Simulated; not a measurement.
Consider the substitution at a C–C bond: `C[CH]([SiH3])[GeH3]` + NH₃ → `N[CH]([SiH3])[GeH3]` + CH₄.

Gas-phase electronic energies from the program, PBE0-D4/def2-TZVP geometries. CCSD(T)/CBS is the MP2 limit (def2-TZVPP, def2-QZVPP) plus CCSD(T) − MP2 in def2-TZVPP, frozen cores. This one scheme is used for every species. For Ge outer-core shells are correlated without core-valence functions, which leaves a few kJ/mol of doubt a bond. Scalar relativity is left out up to krypton. One conformer a species, not always the lowest.

```tsv
species	CCSD(T)/CBS(def2) energy (Eh)
`C[CH]([SiH3])[GeH3]`	-2447.30478
NH₃	-56.50880
`N[CH]([SiH3])[GeH3]`	-2463.33521
CH₄	-40.46206
```

(1) Work out ΔE.

Largest T1 diagnostic among the species: 0.011.

Answers

(1) ΔE = (-2463.33521) + (-40.46206) − (-2447.30478) − (-56.50880) = 0.01631 Eh = +42.8 kJ/mol.

From PBE to PBE0 (25 % exact exchange), in def2-TZVPP and without D4, ΔE moves by +3.1 kJ/mol. In def2-TZVPP, CCSD(T) changes the Hartree–Fock value by +5.0 kJ/mol (the triples alone add +0.1 kJ/mol) and MP2 changes it by +8.1 kJ/mol.

Wall-clock times of runs on species here: MP2/def2-QZVPP single point (2 runs), 12 to 32 s each. They ran on 2 to 4 threads of AMD EPYC 7R13 or Intel Xeon Platinum 8259CL, plus one NVIDIA H100 GPU for one of the runs. Shared hosts and GPUs; development build.
